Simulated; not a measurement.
Candidate structures and what became of them. GeH3. Multiplicity 2 throughout.

Method: Hartree-Fock/def2-TZVP, unrestricted as run.

```tsv
	start	first stationary point	final structure	point group	ΔE (kcal/mol)
A	pyramidal, angles summing to 284°	minimum	same bonds, pyramidal, angles summing to 333°	C3v	0.0
B	trigonal planar	first-order saddle (D3h; trigonal planar; against the end: sorted bond angles differing by up to 9°)	same bonds, pyramidal, angles summing to 333°	C3v	0.0
C	T-shaped	first-order saddle (D3h; trigonal planar; against the end: sorted bond angles differing by up to 9°)	same bonds, pyramidal, angles summing to 333°	C3v	0.0
```

A symmetric start tends to keep its symmetry and may stop on a saddle point; such points were followed down their imaginary modes. ΔE is the electronic energy of the final structure above the lowest one found. Bonds are judged by distance (1.2 times the sum of covalent radii, 1.32 for bridging hydrogen, 1.5 where pieces are held stiffly; atoms across a flat four-ring of two O, N, S or halogen bridges, and doubly bridged s-block atoms, are not joined). A few starts can't show that the lowest structure is among them.
